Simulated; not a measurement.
Two isomers of C3H8BNSi: A = `BC[SiH2]N=C=C`, B = `BC1(C)[SiH2]C1=N`.

Program: an electronic-structure code. Geometries: PBE0-D4/def2-TZVP. ΔE: electronic, gas phase. CCSD(T)/CBS adds triple-zeta CCSD(T) − MP2 to the extrapolated MP2 energy (def2 sets, frozen cores). DFT in def2-TZVPP. B3LYP here is the variant with VWN-RPA as its local correlation; programs differ in this. Each species was taken in one conformer, which may not be the lowest.

Task: Which is lower in electronic energy at CCSD(T)/CBS, and by how much? (Best estimate.)

Result: Computed: A, by 30.3 kcal/mol.

Task: Give E(B) − E(A) in kcal/mol with PBE-D4, HF/def2-TZVPP, PBE0-D4, B2PLYP, B3LYP, r2SCAN-D4, CCSD/def2-TZVPP. (Best estimate.)

Result: The calculation gave: PBE-D4 24.4, HF/def2-TZVPP 50.1, PBE0-D4 27.1, B2PLYP 35.0, B3LYP 36.6, r2SCAN-D4 30.4, CCSD/def2-TZVPP 33.3. None reverses the order clearly.

Largest T1 diagnostic: 0.013.

From PBE to PBE0 (25 % exact exchange), in def2-TZVPP and without D4, E(B) − E(A) moves by +2.4 kcal/mol. In def2-TZVPP, CCSD(T) changes the Hartree–Fock value by −19.8 kcal/mol (the triples alone add −2.9 kcal/mol) and MP2 changes it by −19.9 kcal/mol.

Wall-clock times of runs on species here (14 atoms): PBE-D4/def2-TZVPP single point (2 runs), 2.9 to 3.8 s each; CCSD(T)/def2-TZVPP single point (2 runs), 7.9 to 19 min each. They ran on 4 threads of Arm Neoverse V1 or Intel Xeon Platinum 8375C. The hosts were shared, so the times are rough. The program was a development build.
